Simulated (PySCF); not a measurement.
GeH5NO2, SMILES [NH2][GeH]([OH])[OH]. Atoms are numbered in the order given.

```xyz
9

Ge     0.0530     0.0128     0.2747
N     -1.2813    -1.1974    -0.0401
O     -0.3346     1.6570    -0.2918
O      1.4567    -0.4368    -0.7322
H      0.3729     0.0295     1.7747
H     -1.8985    -1.3649     0.7548
H     -1.8546    -0.9918    -0.8592
H      0.2800     1.9086    -1.0000
H      1.3957    -1.3701    -0.9893
```
Charge 0, spin multiplicity 1.

The structure is a stationary point at TPSSh-D3(BJ)/def2-SVP. The structure was generated by enumeration, and PubChem lists no compound with its InChIKey, so it may never have been made. Other conformers were not sampled.

Calculation: HF/def2-TZVP (PySCF).

Atomic charges (e):

| atom | meta-Löwdin | IAO |
|---|---|---|
| Ge1 | 1.38 | 1.50 |
| N2 | -0.77 | -0.88 |
| O3 | -0.82 | -0.85 |
| O4 | -0.82 | -0.85 |
| H5 | -0.14 | -0.18 |
| H6 | 0.23 | 0.26 |
| H7 | 0.23 | 0.26 |
| H8 | 0.35 | 0.37 |
| H9 | 0.35 | 0.37 |
